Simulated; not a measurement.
All-electron atom: the polonium ion Po2+ in [Hg] 6p1.5 6d0.5 (fractional occupations, a model configuration).

Method: Dirac Kohn-Sham, LDA (Slater exchange, Perdew-Wang correlation), spin-unpolarised, spherical densities, point nucleus; open shells fill j = l - 1/2 first; computed with a radial shooting solver on a logarithmic mesh with Libxc functionals.

Energy parts (Ry):
part                        energy
total                  -44469.7307
kinetic                 52256.5781
electron-nucleus      -112872.4819
Hartree                 16935.4127
exchange-correlation     -789.2397

Orbitals (lengths in bohr, moments of r in powers of bohr; r(90%) holds 90 % of the orbital's charge):
| orbital | occ. | eigenvalue (Ry) | <r> | r(90%) | small-component weight |
|---|---|---|---|---|---|
| 1s1/2 | 2 | -6839.918 | 0.01554 | 0.0285 | 1.03e-01 |
| 2s1/2 | 2 | -1234.588 | 0.06468 | 0.102 | 2.39e-02 |
| 2p1/2 | 2 | -1186.949 | 0.05293 | 0.0887 | 2.40e-02 |
| 2p3/2 | 4 | -1006.549 | 0.06210 | 0.101 | 2.10e-02 |
| 3s1/2 | 2 | -300.6286 | 0.1682 | 0.248 | 8.08e-03 |
| 3p1/2 | 2 | -279.0637 | 0.1588 | 0.240 | 8.03e-03 |
| 3p3/2 | 4 | -238.5395 | 0.1755 | 0.263 | 7.14e-03 |
| 3d3/2 | 4 | -203.2626 | 0.1521 | 0.237 | 7.04e-03 |
| 3d5/2 | 6 | -194.7011 | 0.1572 | 0.243 | 6.80e-03 |
| 4s1/2 | 2 | -70.93223 | 0.3701 | 0.531 | 2.82e-03 |
| 4p1/2 | 2 | -61.52081 | 0.3705 | 0.538 | 2.72e-03 |
| 4p3/2 | 4 | -51.44772 | 0.4056 | 0.587 | 2.38e-03 |
| 4d3/2 | 4 | -36.15386 | 0.4081 | 0.607 | 2.17e-03 |
| 4d5/2 | 6 | -34.27460 | 0.4192 | 0.623 | 2.09e-03 |
| 4f5/2 | 6 | -14.35976 | 0.4261 | 0.673 | 1.73e-03 |
| 4f7/2 | 8 | -13.92004 | 0.4322 | 0.682 | 1.70e-03 |
| 5s1/2 | 2 | -14.01446 | 0.8091 | 1.15 | 7.96e-04 |
| 5p1/2 | 2 | -10.68978 | 0.8582 | 1.23 | 7.07e-04 |
| 5p3/2 | 4 | -8.67433 | 0.9464 | 1.36 | 5.95e-04 |
| 5d3/2 | 4 | -3.99179 | 1.148 | 1.71 | 4.06e-04 |
| 5d5/2 | 6 | -3.73518 | 1.187 | 1.77 | 3.82e-04 |
| 6s1/2 | 2 | -2.56591 | 1.966 | 2.82 | 1.48e-04 |
| 6p1/2 | 1.5 | -1.79856 | 2.284 | 3.32 | 1.08e-04 |
| 6p3/2 | 0 | -1.55480 | 2.536 | 3.68 | 8.82e-05 |
| 6d3/2 | 0.5 | -0.75463 | 3.801 | 5.59 | 3.95e-05 |
| 6d5/2 | 0 | -0.73580 | 3.897 | 5.72 | 3.80e-05 |

The highest occupied level is 6d3/2 at -10.267 eV. The configuration is held as typed, so some empty levels lie below it. Summed over all electrons, <r^2> = 55.59 bohr^2, which gives a Langevin (diamagnetic) susceptibility term of -44 x 10^-6 cm^3/mol.

The run behind this took 0.2 s on one thread (processor not recorded).
